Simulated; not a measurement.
Species: Si2+. Configuration: [Ne] 3s2. Method: scalar-relativistic Kohn-Sham, r2SCAN, spin-polarised, spherical densities, finite nucleus; meta-GGA in the generalised Kohn-Sham scheme; Fermi nuclear charge, rms radius 3.1224 fm; computed with a radial shooting solver on a logarithmic mesh with Libxc functionals.

Unscreened Slater integrals over Kohn-Sham orbitals (eV). They are taken over the spin-up orbitals.

\begin{tabular}{lr}
integral & value \\ \hline
F0(3s,3s) & 12.480 \\
F0(3s,2p) & 16.458 \\
G1(3s,2p) & 1.1625 \\
F0(3s,2s) & 16.364 \\
G0(3s,2s) & 0.92324 \\
F0(2p,2p) & 46.787 \\
F2(2p,2p) & 21.482 \\
F0(2p,2s) & 44.914 \\
G1(2p,2s) & 26.838 \\
F0(2s,2s) & 43.713 \\
\end{tabular}

Run time: the run behind this took 0.07 s (wall time) on one thread (processor not recorded).
